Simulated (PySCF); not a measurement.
# A series of derivatives of O=C(O)CO[SiH3]

Parent skeleton `[O:1]=[C:2]([OH:3])[CH2:4][O:5][SiH3:6]`; one hydrogen on atom 6 is replaced by X. Hydrogens on one atom are averaged.

How the numbers were obtained: σ from GIAO-PBE0/pcSseg-1, structure optimised with GFN2-xTB, in PySCF (one computed conformer, no relativistic terms, gas phase, fast rotation and ring inversion assumed for equivalent nuclei).

Referencing at the same level of theory: 17O vs H2O; 13C, 29Si, 1H vs TMS.

Question: Give δ (ppm) for X = NHCH3, CN, SSiH3, vinyl, OCOCH3, CF3, CH2SiH3, NMe2, CCl3.

Answer: 
```tsv
X	SMILES	O1	C2	O3	C4	O5	Si6	H(C4)	H(Si6)
NHCH3	CN[SiH2]OCC(=O)O	426.9	179.4	199.8	65.1	23.5	-26.6	4.66	5.01
CN	N#C[SiH2]OCC(=O)O	442.6	173.3	197.7	63.4	15.7	-57.4	4.55	5.06
SSiH3	O=C(O)CO[SiH2]S[SiH3]	433.6	180.9	196.6	62.6	21.7	-16.1	4.66	5.68
vinyl	C=C[SiH2]OCC(=O)O	427.5	181.3	196.9	62.9	6.0	-33.2	4.76	5.31
OCOCH3	CC(=O)O[SiH2]OCC(=O)O	428.1	176.3	213.2	64.2	24.1	-25.2	4.66	5.31
CF3	O=C(O)CO[SiH2]C(F)(F)F	428.7	174.0	211.4	66.3	13.5	-33.2	4.91	5.07
CH2SiH3	O=C(O)CO[SiH2]C[SiH3]	423.7	181.0	196.4	63.8	5.8	-21.2	4.76	5.26
NMe2	CN(C)[SiH2]OCC(=O)O	435.0	177.6	197.8	61.7	12.4	-27.5	4.59	4.95
CCl3	O=C(O)CO[SiH2]C(Cl)(Cl)Cl	418.1	174.1	212.8	65.8	28.7	-30.6	4.89	4.86
```

Question: Which position responds most, and to which substituents?

Answer: Si6: from -57.4 ppm with CN to -16.1 ppm with SSiH3.

Unscaled 17O shifts of doubly bonded oxygen tend to come out too high, by tens of ppm or more. Experimental scales use liquid or dissolved standards, which lie at an offset from isolated H2O (liquid H2O: subtract about 36 ppm).

Run times: 9 timed runs behind this (PBE0/pcSseg-1 NMR shielding; inputs of 13 to 20 atoms) took 34 to 80 s of wall time each (median 54 s), on one thread of Arm Neoverse N1 or Arm Neoverse V1. The hosts were shared, so the times are rough.
